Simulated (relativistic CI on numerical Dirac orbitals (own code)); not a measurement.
**Line list: Forbidden lines, Fr LXXXVI**

Calculated at this level of theory: Dirac-Coulomb-Breit CI, orbitals from a KLI potential per configuration, QED by a radiative potential, unscaled Slater integrals (own radial code, finite nucleus).

Configuration list: 1s2, 1s 2s, 1s 2p, 1s 3s, 1s 3p, 1s 3d, 1s 4s, 1s 4p, 1s 4d, 1s 4f, 1s 5s, 1s 5p, 1s 5d, 1s 5f, 1s 5g, 1s 6s, 1s 6p, 1s 6d, 2s2. Levels of other configurations are missing.

| λ vac (Å) | Lower | Upper | Type | A (s⁻¹) | E lower (eV) | E upper (eV) |
| --- | --- | --- | --- | --- | --- | --- |
| 0.1117 | 1s2 1S_0 [1] | 1s 6d 1D_2 [59] | E2 | 3.96e+13 | 0 | 110983 |
| 0.1117 | 1s2 1S_0 [1] | 1s 6d 3D_2 [55] | E2 | 3.20e+13 | 0 | 110949 |
| 0.1130 | 1s2 1S_0 [1] | 1s 5d 1D_2 [43] | E2 | 6.51e+13 | 0 | 109733 |
| 0.1130 | 1s2 1S_0 [1] | 1s 5d 3D_2 [37] | E2 | 5.30e+13 | 0 | 109674 |
| 0.1130 | 1s2 1S_0 [1] | 1s 5p 3P°_2 [36] | M2 | 1.09e+13 | 0 | 109672 |
| 0.1154 | 1s2 1S_0 [1] | 1s 4d 1D_2 [29] | E2 | 1.14e+14 | 0 | 107436 |
| 0.1155 | 1s2 1S_0 [1] | 1s 4d 3D_2 [23] | E2 | 9.44e+13 | 0 | 107322 |
| 0.1155 | 1s2 1S_0 [1] | 1s 4p 3P°_2 [22] | M2 | 2.10e+13 | 0 | 107318 |
| 0.1209 | 1s2 1S_0 [1] | 1s 3d 1D_2 [17] | E2 | 1.96e+14 | 0 | 102514 |
| 0.1213 | 1s2 1S_0 [1] | 1s 3d 3D_2 [13] | E2 | 1.65e+14 | 0 | 102245 |
| 0.1213 | 1s2 1S_0 [1] | 1s 3p 3P°_2 [12] | M2 | 4.73e+13 | 0 | 102236 |
| 0.1225 | 1s2 1S_0 [1] | 1s 3s 3S_1 [8] | M1 | 2.62e+13 | 0 | 101204 |
| 0.1409 | 1s2 1S_0 [1] | 1s 2p 3P°_2 [6] | M2 | 1.30e+14 | 0 | 87972 |
| 0.1467 | 1s2 1S_0 [1] | 1s 2s 3S_1 [2] | M1 | 6.35e+13 | 0 | 84493 |
| 0.4940 | 1s 2p 3P°_1 [3] | 1s 5f 3F°_3 [41] | E2 | 1.28e+13 | 84633 | 109732 |
| 0.5437 | 1s 2p 3P°_1 [3] | 1s 4f 3F°_3 [27] | E2 | 1.84e+13 | 84633 | 107434 |
| 0.5691 | 1s 2p 3P°_2 [6] | 1s 5f 3F°_4 [45] | E2 | 1.54e+13 | 87972 | 109759 |
| 0.5706 | 1s 2p 1P°_1 [7] | 1s 5f 1F°_3 [47] | E2 | 1.31e+13 | 88032 | 109760 |
| 0.6353 | 1s 2p 3P°_2 [6] | 1s 4f 3F°_4 [30] | E2 | 2.28e+13 | 87972 | 107488 |
| 0.6372 | 1s 2p 1P°_1 [7] | 1s 4f 1F°_3 [31] | E2 | 1.95e+13 | 88032 | 107489 |

Terms are leading LS components. Brackets give the number of a level in order of energy, since labels repeat. The list gives strong lines, with weight on those to low levels, among the lowest 59 of 60 levels, so that lines to higher ones, which can be the strongest, are missing. Levels whose partners in the same complex of configurations lie outside the list can be far off, and so can their lines. Rates are taken at the computed energies, electric ones in the length gauge.

At this charge energies of transitions that change n are usually good to better than 1 %, and those within a shell (Δn = 0) to a few per cent.

LS names give the leading component of a level, which can be under half, so a name can repeat, a term be missing and a line seem to break the LS rules.

Timing: a run of the calculation behind this needed 1.5 s on one thread (processor not recorded).
